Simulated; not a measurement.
Species: At LXXXII. Configuration: [He] 2s2.

Calculated with a radial shooting solver on a logarithmic mesh with Libxc functionals: scalar-relativistic Kohn-Sham, SCAN, spin-unpolarised, spherical densities, finite nucleus; meta-GGA in the generalised Kohn-Sham scheme; Fermi nuclear charge, rms radius 5.5391 fm.

Energy parts (hartree):
| part | energy |
|---|---|
| total | -10014.2568 |
| kinetic | 12570.9673 |
| electron-nucleus | -22740.6322 |
| Hartree | 238.0470 |
| exchange-correlation | -82.6389 |

Orbitals (lengths in bohr, moments of r in powers of bohr; r(max) is where P^2 peaks; r(90%) holds 90 % of the orbital's charge):
orbital  occ.  eigenvalue (hartree)      <r^2>      <r>    r(max)  r(90%)
1s          2             -3922.399  0.0003224  0.01523  0.009286  0.0280
2s          2             -980.0858   0.004540  0.06195   0.05305  0.0960

The highest occupied level is 2s at -26669 eV. For comparison, the ionisation energy in NIST's Atomic Spectra Database is 26730 eV (theoretical). In exact Kohn-Sham theory the highest level is minus the ionisation energy, but local and semilocal functionals leave it too shallow, through self-interaction and a potential that decays too fast; potentials with the right tail come closer. The electron density at the nucleus is 3.718e+06 e/bohr^3 (large components only). The density falls to 0.001 e/bohr^3 at r = 0.25 bohr. Summed over all electrons, <r^2> = 0.009726 bohr^2, which gives a Langevin (diamagnetic) susceptibility term of -0.0077 x 10^-6 cm^3/mol.

Beside tabulated values, note that scalar-relativistic runs lack spin-orbit coupling.

Empty levels of this run are not shown, since the potential may be unsettled where no density lies.

The calculation behind this took 0.04 s of wall time on one thread (processor not recorded).
